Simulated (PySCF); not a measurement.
Ground-state electric properties of a mixed set of molecules.

All values: wB97X-D/def2-SVPD (PySCF) at GFN2-xTB geometries, gas phase, one conformer each. Core orbitals are frozen in the response; Δα² is half the sum of the squared differences of the principal polarisabilities.

(1) Rank by HOMO energy, highest first.
A. `ClC[SiH2]c1ncccn1`
B. `CO[SiH]1CC=CC1`
C. `O1CC(=C)[C@H](C)[SiH2]1`

(2) Rank by dipole moment, lowest first.
A. `[Cl:1][CH2:2][SiH2:3][c:4]1[n:5][cH:6][cH:7][cH:8][n:9]1` with Cl1–C2–Si3–C4 180°, C2–Si3–C4–N5 0°
B. `[CH2:1]=[C:2]1[CH2:3][O:4][SiH2:5][C@H:6]1[CH3:7]` with C1–C2–C3–O4 -156°, C2–C3–O4–Si5 -9°, C3–O4–Si5–C6 -5°, O4–Si5–C6–C7 -100°
C. `[CH3:1][O:2][SiH:3]1[CH2:4][CH:5]=[CH:6][CH2:7]1` with C1–O2–Si3–C4 76°

(3) Rank by HOMO–LUMO gap, highest first.
A. `CO[SiH]1CC=CC1`
B. `CO[C@@H]1C=CC[SiH2]1`
C. `C=C1CO[SiH2][C@H]1C`
D. `ClC[SiH2]c1ncccn1`

Results:

(1) B (-8.82 eV), C (-9.06 eV), A (-9.50 eV).

(2) C (1.08 D), B (1.38 D), A (4.71 D).

(3) A (11.04 eV), B (10.79 eV), C (10.62 eV), D (9.73 eV).

All values together:

```csv
SMILES,formula,μ (D),HOMO (eV),LUMO (eV),α (Å³),Δα (Å³),electrons,α per electron (Å³)
C=C1CO[SiH2][C@H]1C,C5H10OSi,1.38,-9.06,1.56,12.52,3.74,62,0.202
CO[C@@H]1C=CC[SiH2]1,C5H10OSi,1.17,-8.70,2.09,12.96,4.31,62,0.209
ClC[SiH2]c1ncccn1,C5H7ClN2Si,4.71,-9.50,0.23,16.17,9.52,82,0.197
CO[SiH]1CC=CC1,C5H10OSi,1.08,-8.82,2.23,12.40,3.35,62,0.200
```

Conformers: `[CH2:1]=[C:2]1[CH2:3][O:4][SiH2:5][C@H:6]1[CH3:7]` with C1–C2–C3–O4 -156°, C2–C3–O4–Si5 -9°, C3–O4–Si5–C6 -5°, O4–Si5–C6–C7 -100°; `[CH3:1][O:2][C@@H:3]1[CH:4]=[CH:5][CH2:6][SiH2:7]1` with C1–O2–C3–C4 -169°; `[Cl:1][CH2:2][SiH2:3][c:4]1[n:5][cH:6][cH:7][cH:8][n:9]1` with Cl1–C2–Si3–C4 180°, C2–Si3–C4–N5 0°; `[CH3:1][O:2][SiH:3]1[CH2:4][CH:5]=[CH:6][CH2:7]1` with C1–O2–Si3–C4 76°.

Cost: 4 timed runs behind this (TDDFT wB97X-D/def2-SVPD; inputs of 16 to 17 atoms) took 59 s to 1.9 min of wall time each, on one thread of various Arm Neoverse processors. The hosts were shared with other jobs, which can slow a run.
